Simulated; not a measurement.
Values are calculated unless marked as measured or tabulated.
All-electron atom: K4+ in [Ne] 3s2 3p3 (the NIST ground configuration). Code: a radial shooting solver on a logarithmic mesh with Libxc functionals. Model: scalar-relativistic Kohn-Sham, PBE, spin-polarised, spherical densities, finite nucleus; open shells are filled with parallel spins first; Fermi nuclear charge, rms radius 3.4349 fm.

Normalised radial functions P(r) = r R(r), r in bohr:

```
   r/bohr * 2p down, o 3p down (the largest magnitude, 1.63, reaches the edge; | marks zero, & curves that meet)
 0.002645                             &
 0.003791                             &
  0.00539                             &
 0.007726                             &
  0.01107                             &
  0.01575                             o*
  0.02257                             |o*
  0.03235                             |o *
    0.046                             | o  *
  0.06593                             |  o     *
   0.0945                             |    o        *
   0.1344                             |      o            *
   0.1926                             |       o                *
   0.2761                             |      o                   *
   0.3925                             |  o                   *
   0.5626                       o     |              *
   0.8064               o             |     *
    1.147             o               | *
    1.644                  o          *
    2.356                        o    *
     3.35                            o*
    4.801                             &
```

2p down: eigenvalue -342.96 eV, 0 radial nodes, <r> = 0.349 bohr, 90 % of the charge inside 0.576 bohr. 3p down (empty): eigenvalue -68.241 eV, 1 radial node at r = 0.445 bohr, <r> = 1.25 bohr, 90 % of the charge inside 1.90 bohr.

Run time: the calculation behind this took 0.1 s of wall time on one thread (processor not recorded).
